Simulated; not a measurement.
`C=C[SiH2]N[SiH](Cl)Cl` + `BN` → `BN[SiH2]C=C` + `N[SiH](Cl)Cl`  (ligand exchange at the Si–N bond)

Calculated with an electronic-structure code (gas phase, PBE0-D4/def2-TZVP geometries, no zero-point term in ΔE). CBS: MP2 limit from def2 TZ/QZ plus the TZ coupled-cluster correction, frozen cores. This one scheme is used for every species. DFT in def2-TZVPP. One conformer a species, not always the lowest.

`C=C[SiH2]N[SiH](Cl)Cl`:

Cartesian coordinates in Å:
```
C -0.104 2.108 0.040
C 0.688 1.525 -0.855
Si 0.622 -0.284 -1.260
N -0.549 -1.135 -0.292
Si -0.515 -1.601 1.339
Cl -1.991 -0.664 2.415
Cl 1.303 -1.075 2.098
H -0.851 1.546 0.594
H -0.040 3.169 0.264
H 1.421 2.141 -1.375
H 0.195 -0.479 -2.673
H 1.966 -0.887 -1.085
H -1.423 -1.320 -0.767
H -0.723 -3.044 1.555
```

`BN`:

```xyz
6

B    -0.005   -0.070   -0.679
N     0.005    0.072    0.698
H    -0.154   -1.162   -1.148
H     0.135    0.901   -1.364
H     0.125    0.958    1.160
H    -0.107   -0.699    1.334
```

`BN[SiH2]C=C`:

```xyz
13

B    -2.235   -0.975    1.051
N    -0.940   -0.447    1.037
Si   -0.273    0.681   -0.118
C     1.187   -0.047   -1.003
C     2.400    0.498   -0.944
H    -3.009   -0.640    0.200
H    -2.550   -1.752    1.907
H    -0.315   -0.761    1.768
H     0.212    1.905    0.578
H    -1.378    1.013   -1.049
H     1.055   -0.951   -1.596
H     2.591    1.399   -0.366
H     3.255    0.076   -1.465
```

`N[SiH](Cl)Cl`:

Z-matrix (Å, degrees):
```
Si
Cl 1 2.041
Cl 1 2.056 2 107.0
N 1 1.692 2 107.5 3 124.1
H 1 1.472 2 110.9 3 -115.5
H 4 1.007 1 120.6 2 -43.0
H 4 1.008 1 120.1 2 169.5
```

| species | r2SCAN-D4 energy (Eh) |
| --- | --- |
| `C=C[SiH2]N[SiH](Cl)Cl` | -1634.62550 |
| `BN` | -82.01752 |
| `BN[SiH2]C=C` | -450.09445 |
| `N[SiH](Cl)Cl` | -1266.54125 |

Problem. Work out ΔE.

Solution. ΔE = (-450.09445) + (-1266.54125) − (-1634.62550) − (-82.01752) = 0.00732 Eh = +19.2 kJ/mol. CCSD(T)/CBS gives +17.6 kJ/mol.

Largest T1 diagnostic among the species: 0.012.

The D4 term adds +13.3 kJ/mol with B3LYP and +8.0 kJ/mol with PBE0; it sums over pairs of atoms, weighted by their polarisabilities, and B3LYP, whose exchange is more repulsive, gets the larger term. In def2-TZVPP, CCSD(T) changes the Hartree–Fock value by +12.4 kJ/mol (the triples alone add +2.0 kJ/mol) and MP2 changes it by +13.6 kJ/mol.

B3LYP here is the variant with VWN-RPA as its local correlation; programs differ in this.

Wall times of runs on species here (6 to 14 atoms): PBE0-D4/def2-TZVPP single point (4 runs), 0.65 to 5.5 s each on 2 to 4 threads, plus one NVIDIA H100 GPU for one of the runs; r2SCAN-D4/def2-TZVPP single point (4 runs), 1.1 to 8 s each on 2 to 4 threads, plus one NVIDIA H100 GPU for one of the runs; CCSD(T)/def2-TZVPP single point (4 runs), 2.1 s to 4.9 min each on 2 to 4 threads, plus one NVIDIA H100 GPU for 2 of the runs; PBE0-D4/def2-TZVP relaxation (4 runs), 3.3 to 49 s each on 2 to 4 threads, plus one NVIDIA H100 GPU for one of the runs; PBE0-D4/def2-TZVP vibrational analysis (3 runs), 9 s to 5 min each on 2 to 4 threads. The processor was AMD EPYC 7R13 (where recorded). Some hosts and some GPUs were shared, and the program was a development build.
